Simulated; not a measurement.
Spin states of VH2, started bent 150. Each multiplicity (2, 4, 6) was relaxed separately from this start (or a copy with other small noise):

```xyz
3

V     -0.0409     0.0275    -0.3564
H      1.7917    -0.0455     0.2174
H     -1.7508     0.0180     0.1390
```

Charge 0. Energies are electronic, without zero-point terms. Only these multiplicities were tried. The multiplicity alone is fixed; the spatial state is the one that the search reached.

Results with PBE/def2-TZVP (unrestricted):

| state | ΔE (kcal/mol) | <S²> | point group | bonding | Hessian |
|---|---|---|---|---|---|
| doublet | 18.0 | 1.69 | C2v | same bonds, bent, 114° | minimum |
| quartet | 0.0 | 3.79 | C2v | same bonds, bent, 118° | minimum |
| sextet | 44.0 | 8.75 | D∞h | same bonds, linear | minimum |

- doublet: distances V1–H2 1.674 Å, V1–H3 1.674 Å; angles at V1 114°.
- quartet: distances V1–H2 1.691 Å, V1–H3 1.691 Å; angles at V1 118°.
- sextet: distances V1–H2 1.780 Å, V1–H3 1.780 Å; angles at V1 180°.

doublet: <S²> is 1.69 against 0.75 for a pure state, so the energy is that of a mixture of spin states.
